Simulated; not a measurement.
Total energies of Cd(OMe)2 (C2H6CdO2) from the program at PBE-D4/def2-TZVPD, gas phase (1 Eh = 27.2114 eV = 2625.5 kJ/mol). The reference geometry is relaxed at B3LYP-D4/def2-SVP.

| state | geometry | energy (Eh) |
| --- | --- | --- |
| charge 0 singlet | reference | -397.84585 |
| charge -1 doublet | reference | -397.85147 |
| free Cd atom (singlet) | – | -167.78889 |
| free O atom (triplet) | – | -75.01069 |
| free C atom (triplet) | – | -37.79605 |
| free H atom (doublet) | – | -0.49962 |

In the def2 sets Cd takes a core potential; there is no spin–orbit coupling.

(1) Work out the vertical electron affinity, to the doublet.

(2) What is the binding energy per atom against free atoms?

(1) E(charge 0 singlet) − E(charge -1 doublet) = -397.84585 − (-397.85147) = 0.00562 Eh = 0.15 eV.

(2) Atoms: 1 × (-167.78889) + 2 × (-75.01069) + 2 × (-37.79605) + 6 × (-0.49962) = -396.40009 Eh. Binding: -396.40009 − (-397.84585) = 1.44576 Eh = 39.34 eV, or 3.58 eV for each of 11 atoms (no zero-point energy, no counterpoise term).

At PBE-D4/def2-TZVPD the highest occupied level of the charge -1 doublet lies above zero (up to 2.03 eV). By energy differences its removal costs 0.15 eV (vertical, to the charge 0 singlet, at PBE-D4/def2-TZVPD); a positive level beside a positive removal energy at the same level points to self-interaction error.

Cost: of two timed runs behind this (PBE-D4/def2-TZVPD single point; inputs of 11 atoms), the shorter took 2.3 s of wall time and the longer 4.9 s, on 4 threads of Arm Neoverse V1. Launch command: `dft run in.yaml --threads 4 --pin off --events-out ev --progress --plain --max-ram 3916MiB`. The hosts were shared, so the times are rough. The program was a development build.
